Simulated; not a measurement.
A set of 12 reactions (group exchange), with CCSD(T)/CBS values in kJ/mol:

```
                                                                      reaction      ΔE
`FC(F)([SiH3])[SiH3]` + `CO[SiH](O)Br` → `CO[Si](O)([SiH3])Br` + `FC(F)[SiH3]`   -25.5
                 `N=CC(F)[SiH3]` + `CC1(F)BO1` → `CC1([SiH3])BO1` + `N=CC(F)F`   -18.7
                                           `CCOCF` + `FCF` → `FCOCC(F)F` + CH₄   -18.7
                  `C=[C](C)[InH2]` + `NC(O)CO` → `N[CH](O)[InH2]` + `C=C(C)CO`    30.7
                  `C[O][In]([CH3])[OH]` + CH₄ → `[CH3][In]([CH3])[OH]` + CH₃OH    53.0
                               `C#CCCCCCC` + `CCCCCC` → `CCCCCCCCCCCC` + `C#C`    23.9
                       `N[B]([SiH3])[GaH2]` + `BC` → `BCB(N)[SiH3]` + `[GaH3]`   -23.7
        `O[SiH2][SiH2][SiH3]` + `C#CCCCO` → `O[SiH](O)[SiH2][SiH3]` + `C#CCCC`  -199.1
         `[BH2][GaH][Se]C` + `[CH3][GaH2]` → `[CH3][GaH][Se]C` + `[BH2][GaH2]`     0.0
           `[BH2][GaH][Se]C` + `[Cl][GaH2]` → `C[Se][GaH][Cl]` + `[BH2][GaH2]`     6.8
                          `C[CH](F)[GeH3]` + `CC#N` → `CCC#N` + `F[CH2][GeH3]`    17.0
                           `CB[NH][GaH2]` + `C=C=N` → `N=C=[CH][GaH2]` + `CBN`     1.6
```

Isolated molecules relaxed with PBE0-D4/def2-TZVP; ΔE leaves out vibrations. CCSD(T)/CBS adds triple-zeta CCSD(T) − MP2 to the extrapolated MP2 energy (def2 sets, frozen cores). This one scheme is used for every species. Functionals use def2-TZVPP. def2 core potentials past Kr. For Br, Ga, Ge, In, Se outer-core shells are correlated without core-valence functions, which leaves a few kJ/mol of doubt a bond. Scalar relativity is left out up to krypton. One conformer a species, not always the lowest.

(1) Give the mean, mean absolute and largest difference (level minus CCSD(T)/CBS, kJ/mol) for: PBE-D4, r2SCAN-D4, ωB97X-V, ωB97M-V, B2PLYP, PBE, r2SCAN, PBE0, MP2/def2-TZVPP, SCS-MP2/def2-TZVPP, CCSD(T)/def2-TZVPP, MP2/def2-QZVPP, MP2/CBS(def2), CCSD/CBS(def2). (Estimate.)

The largest T1 diagnostic in the set is 0.015, for `C[O][In]([CH3])[OH]` (customary mark 0.02).

CCSD(T)/CBS is a level of theory with its own doubt, and the functionals carry their triple-zeta basis error, so these figures describe this set and don't rank the functionals.

Answers

(1) The program gave:
```
             level  mean  mean absolute  largest
            PBE-D4  -0.5            5.3     12.0
         r2SCAN-D4  -0.7            4.3      9.5
           ωB97X-V   0.0            2.5      6.6
           ωB97M-V  -0.7            2.8     -7.6
            B2PLYP   0.8            2.8     14.0
               PBE   0.8            6.6     20.3
            r2SCAN   0.0            4.5     15.0
              PBE0   0.2            5.8     19.6
    MP2/def2-TZVPP  -1.4            2.7     -7.1
SCS-MP2/def2-TZVPP   0.1            2.3      5.1
CCSD(T)/def2-TZVPP  -0.5            1.6     -3.1
    MP2/def2-QZVPP  -1.1            2.5     -7.5
     MP2/CBS(def2)  -0.9            2.3     -8.4
    CCSD/CBS(def2)   0.3            0.8      2.8
```

Wall-clock times of runs on species here (4 to 38 atoms): PBE-D4/def2-TZVPP single point (45 runs), 0.3 to 7 s each on 2 to 11 threads, plus one NVIDIA H100 GPU for 5 of the runs; r2SCAN-D4/def2-TZVPP single point (45 runs), 0.6 to 7.5 s each on 2 to 11 threads, plus one NVIDIA H100 GPU for 5 of the runs; B97M-V/def2-TZVPP single point (38 runs), 0.85 to 14 s each on 2 to 11 threads, plus one NVIDIA H100 GPU for 2 of the runs; CCSD(T)/def2-QZVPP single point (9 runs), 4.8 to 87 s each on 2 to 4 threads, plus one NVIDIA H100 GPU for one of the runs; PBE0-D4/def2-TZVP relaxation (45 runs), 0.85 s to 3 min each on 2 to 11 threads, plus one NVIDIA H100 GPU for 7 of the runs; PBE0-D4/def2-TZVP vibrational analysis (36 runs), 1.7 s to 4.9 min each on 2 to 4 threads, plus one NVIDIA H100 GPU for one of the runs. They ran on various AMD EPYC, Arm Neoverse and Intel Xeon processors (where recorded). Some hosts and some GPUs were shared, so the times are rough. The program was a development build.
